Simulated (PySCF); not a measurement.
A mixed set of molecules.

All values: PBE0/def2-SVPD (PySCF) at GFN2-xTB geometries, gas phase, one conformer each. Core orbitals are frozen in the response; Δα² is half the sum of the squared differences of the principal polarisabilities.

Question: Rank by polarisability anisotropy Δα, lowest first.
A. `[CH2:1]=[CH:2][CH2:3][Si@H:4]([NH2:5])[SiH3:6]` with C1–C2–C3–Si4 -108°, C2–C3–Si4–N5 53°, C3–Si4–N5–H 36° and 179°
B. `[O:1]=[S:2](=[O:3])([OH:4])[C:5]1=[CH:6][CH:7]=[CH:8][CH2:9]1` with O1–S2–O4–H 135°, O1–S2–C5–C6 -144°
C. `[CH3:1][NH:2][CH:3]1[SiH2:4][CH2:5][SiH2:6]1` with C1–N2–C3–Si4 180°, N2–C3–Si4–C5 127°, C3–Si4–C5–Si6 -8°, Si4–C5–Si6–C3 8°, N2–C3–Si6–C5 -128°
D. `[CH3:1][C@H:2]([OH:3])[C:4]([F:5])([F:6])[F:7]` with C1–C2–O3–H -177° (1,1,1-trifluoro-2-propanol)
E. `[CH2:1]=[P@@:2]([CH3:3])([PH2:4])[CH2:5][CH3:6]` with C1–P2–P4–H -44° and 48°, C1–P2–C5–C6 -176°
F. `[CH3:1][O:2][c:3]1[cH:4][cH:5][o:6][c:7](=[O:8])[cH:9]1` with C1–O2–C3–C4 180°

Answer: D (0.82 Å³), C (3.58 Å³), A (4.68 Å³), B (5.41 Å³), E (6.21 Å³), F (7.20 Å³).

Question: Rank by HOMO–LUMO gap, lowest first.
A. `CNC1[SiH2]C[SiH2]1`
B. `[SiH2](NC1CC1)[SiH3]`
C. `C(F)([C@@H](O)C)(F)F`
D. `C=[P@@](C)(P)CC`
E. `c1(OC)ccoc(c1)=O`
F. `C=CC[Si@H](N)[SiH3]`

Answer: D (5.09 eV), E (5.56 eV), A (6.02 eV), B (6.25 eV), F (6.82 eV), C (9.21 eV).

Question: Rank by mean static polarisability, highest first.
A. `O=S(=O)(O)C1=CC=CC1`
B. `C[C@H](O)C(F)(F)F`
C. `CNC1[SiH2]C[SiH2]1`
D. `C=CC[Si@H](N)[SiH3]`
E. `C=[P@@](P)(CC)C`
F. `[SiH3][SiH2]NC1CC1`

Answer: E (16.51 Å³), D (15.17 Å³), F (14.83 Å³), C (14.44 Å³), A (12.60 Å³), B (6.70 Å³).

All values together:

```tsv
SMILES	formula	μ (D)	HOMO (eV)	LUMO (eV)	α (Å³)	Δα (Å³)	electrons	α per electron (Å³)
C=CC[Si@H](N)[SiH3]	C3H11NSi2	1.14	-7.03	-0.21	15.17	4.68	64	0.237
CN[SiH2]/C=C/[SiH3]	C3H11NSi2	1.05	-6.78	-0.86	15.11	6.99	64	0.236
C=[P@@](C)(P)CC	C4H12P2	1.98	-5.20	-0.11	16.51	6.21	66	0.250
O=S(=O)(O)C1=CC=CC1	C5H6O3S	4.50	-7.38	-1.79	12.60	5.41	76	0.166
COc1ccoc(=O)c1	C6H6O3	5.00	-6.96	-1.39	12.11	7.20	66	0.183
C[C@H](O)C(F)(F)F	C3H5F3O	1.65	-8.82	0.39	6.70	0.82	58	0.116
[SiH3][SiH2]NC1CC1	C3H11NSi2	1.04	-6.38	-0.14	14.83	5.11	64	0.232
CNC1[SiH2]C[SiH2]1	C3H11NSi2	0.88	-6.26	-0.24	14.44	3.58	64	0.226
```

Conformers: `[CH2:1]=[CH:2][CH2:3][Si@H:4]([NH2:5])[SiH3:6]` with C1–C2–C3–Si4 -108°, C2–C3–Si4–N5 53°, C3–Si4–N5–H 36° and 179°; `[CH3:1][NH:2][SiH2:3]/[CH:4]=[CH:5]/[SiH3:6]` with C1–N2–Si3–C4 175°, N2–Si3–C4–C5 -22°; `[CH2:1]=[P@@:2]([CH3:3])([PH2:4])[CH2:5][CH3:6]` with C1–P2–P4–H -44° and 48°, C1–P2–C5–C6 -176°; `[O:1]=[S:2](=[O:3])([OH:4])[C:5]1=[CH:6][CH:7]=[CH:8][CH2:9]1` with O1–S2–O4–H 135°, O1–S2–C5–C6 -144°; `[CH3:1][O:2][c:3]1[cH:4][cH:5][o:6][c:7](=[O:8])[cH:9]1` with C1–O2–C3–C4 180°; `[CH3:1][C@H:2]([OH:3])[C:4]([F:5])([F:6])[F:7]` with C1–C2–O3–H -177°; `[SiH3:1][SiH2:2][NH:3][CH:4]1[CH2:5][CH2:6]1` with Si1–Si2–N3–C4 -179°, Si2–N3–C4–C5 -176°; `[CH3:1][NH:2][CH:3]1[SiH2:4][CH2:5][SiH2:6]1` with C1–N2–C3–Si4 180°, N2–C3–Si4–C5 127°, C3–Si4–C5–Si6 -8°, Si4–C5–Si6–C3 8°, N2–C3–Si6–C5 -128°.

Q: How closely does the mean polarisability follow the number of electrons in this set?

A: The correlation coefficient is 0.31; α per electron runs from 0.116 to 0.250 Å³.

Cost: 8 timed runs behind this (TDDFT PBE0/def2-SVPD; inputs of 12 to 18 atoms) took 24 to 83 s of wall time each (median 29 s), on one thread of various AMD EPYC, Arm Neoverse and Intel Xeon processors (where recorded). Some hosts were shared with other jobs, which can slow a run.
